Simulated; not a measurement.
Geometry (Å), basis def2-TZVPD:
```xyz
3

B      0.00000     0.00000    -0.58803
N      0.00000     0.00000     0.67320
H      0.00000     0.00000    -1.77230
```

Output of a run of the program:

```
WARN dft: RAYON_NUM_THREADS=1 ignored (pool sized by the plan → 1); use --threads N
Functional definition: r2SCAN
integrals: 0.01 GiB planned
395 factors; their error is unknown
mean field: 0.16 GiB planned
mean field evaluation 1: about -2181.0223 eV, gradient 1.4e1 eV
mean field evaluation 2: about -2179.8253 eV, gradient 2.7e1 eV
mean field evaluation 4: about -2181.6033 eV, gradient 1.3e0 eV
mean field evaluation 8: about -2181.6054 eV, gradient 3.2e-2 eV
mean field -2181.60536783 eV, -80.1725185225 hartree, gradient 8.8e-6 eV, S^2 0.000000; 0 other end points of the search recorded, 0 dependent functions left out
the calculation of the forces begins
reference -2181.60538312 eV, -80.1725190844 hartree; 7, 7 occupied and 76, 76 virtual orbitals, 395 factors
Total energy: -2181.60538312 eV, -80.1725190844 hartree
Atom 0 at    -0.000000    -0.000000    -0.588026 Å, force     0.000000     0.000000    -0.251891 eV/Å
Atom 1 at     0.000000     0.000000     0.673204 Å, force    -0.000000    -0.000000     0.365492 eV/Å
Atom 2 at    -0.000000    -0.000000    -1.772297 Å, force    -0.000000    -0.000000    -0.113601 eV/Å
Dipole moment:    -0.000000    -0.000000    -0.494148 e Å
```

Task: Write an input that produces this run.

Result: This is not unique; one that fits is 
Input:
```yaml
crystal:
  periodic: [false, false, false]
  atoms:
    - {symbol: B, position_ang: [-0.00000000, -0.00000000, -0.58802649]}
    - {symbol: N, position_ang: [0.00000000, 0.00000000, 0.67320422]}
    - {symbol: H, position_ang: [-0.00000000, -0.00000000, -1.77229711]}
basis:
  gaussian:
    orbitals: def2-TZVPD
hamiltonian:
  xc: {name: r2SCAN}
total_charge: -1
output: {forces: true}
```
